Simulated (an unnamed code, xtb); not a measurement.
**Two isomers of CBCl2F3**

Structure X is `FC(F)(F)B(Cl)Cl`, a singlet and structure Y is `FB(Cl)C(F)(F)Cl`, a singlet. Both are isolated molecules in the gas phase, relaxed with PBE0-D4/def2-SVP, each in the lowest conformer that the search found.

Runs give these differences E(Y) − E(X): GFN2-xTB −4.3 kcal/mol; HF/STO-3G −15.8 kcal/mol (at GFN2-xTB geometries); r2SCAN-D4/def2-SVP −5.6 kcal/mol (at GFN2-xTB geometries).

Problem. Estimate E(Y) − E(X) at the level CCSD(T)/def2-SVP + ΔMP2/def2-TZVPP.

Solution. Calculated at CCSD(T)/def2-SVP + ΔMP2/def2-TZVPP: E(Y) − E(X) = −6.8 kcal/mol, so structure Y lies lower.

Level by level:

| level | geometry | E(Y) − E(X) (kcal/mol) | departure from the last row (kcal/mol) | job, with rough time for the two |
| --- | --- | --- | --- | --- |
| GFN2-xTB | GFN2-xTB | −4.3 | +2.5 | optimisation |
| HF/STO-3G | GFN2-xTB | −15.8 | −9.0 | single point, 0.74 s |
| r2SCAN-D4/def2-SVP | GFN2-xTB | −5.6 | +1.2 | single point, 3.6 s |
| PBE0-D4/def2-SVP | PBE0-D4/def2-SVP | −4.2 | +2.7 | optimisation, 92 s |
| HF/def2-SVP | PBE0-D4/def2-SVP | −1.9 | +4.9 | part of the CCSD(T) run |
| MP2/def2-SVP | PBE0-D4/def2-SVP | −4.1 | +2.7 | part of the CCSD(T) run |
| CCSD(T)/def2-SVP | PBE0-D4/def2-SVP | −3.6 | +3.2 | single point |
| CCSD(T)/def2-SVP + ΔMP2/def2-TZVPP | PBE0-D4/def2-SVP | −6.8 |  | single point, 38 s |

As drawn, Y has 1 B–F, 1 C–Cl in place of 1 C–F, 1 B–Cl.

The levels shown agree on the order. The largest departure from CCSD(T)/def2-SVP + ΔMP2/def2-TZVPP is that of HF/STO-3G, 9.0 kcal/mol. The last row adds to CCSD(T) the change of the MP2 difference between the two basis sets, here −3.2 kcal/mol, a large step that makes the value less sure.

With harmonic frequencies from PBE0-D4/def2-SVP (ideal gas, rigid rotor, one conformer each, 298.15 K, 1 atm): on the last row, ΔE + ΔZPE = −7.0 kcal/mol. A mode under 50 cm⁻¹ makes harmonic enthalpies and free energies unreliable, so none is given.

The correlated steps freeze 15 core orbitals. Run with the unnamed code, xtb 6.7.1; the last row on 2 threads of Intel(R) Xeon(R) Platinum 8259CL CPU @ 2.50GHz (Skylake/Cascade Lake) on a shared host.

Wall time of the runs with 7 atoms in the input: unnamed code (12 runs), 0.36 to 88 s each. They ran on 2 threads of Intel Xeon Platinum 8259CL (Skylake/Cascade Lake). Each time covers all that its run computed. The machines were shared, and the unnamed code was a development build.
